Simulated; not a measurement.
Results of a calculation; reference values are marked as such.
La II, 56 electrons, occupied as [Xe] 5d1 4f1 (not the ground configuration). Code: a radial shooting solver on a logarithmic mesh with Libxc functionals. Model: Dirac Kohn-Sham, AM05, spin-unpolarised, spherical densities, finite nucleus; open shells fill j = l - 1/2 first; Fermi nuclear charge, rms radius 4.855 fm.

Spin-orbit splittings of the eigenvalues, e(l+1/2) - e(l-1/2), with zeta = 2 splitting/(2l+1) and mean radii in bohr:

\begin{tabular}{lrrrrr}
shell & occ. & splitting (eV) & zeta (eV) & <r> j=l-1/2 & <r> j=l+1/2 \\ \hline
2p & 6 & 412.5 & 275.0 & 0.08994 & 0.09604 \\
3p & 6 & 80.41 & 53.61 & 0.2749 & 0.2869 \\
3d & 10 & 17.23 & 6.892 & 0.2578 & 0.2616 \\
4p & 6 & 17.07 & 11.38 & 0.6767 & 0.7043 \\
4d & 10 & 2.940 & 1.176 & 0.7678 & 0.7778 \\
4f & 1 & 0.2191 & 0.06260 & 1.474 & 1.518 \\
5p & 6 & 2.314 & 1.543 & 1.807 & 1.895 \\
5d & 1 & 0.1570 & 0.06278 & 3.107 & 3.168 \\
\end{tabular}

Run time: the run behind this took 0.21 s (wall time) on one thread of Arm Neoverse N1. The host was shared with other jobs.
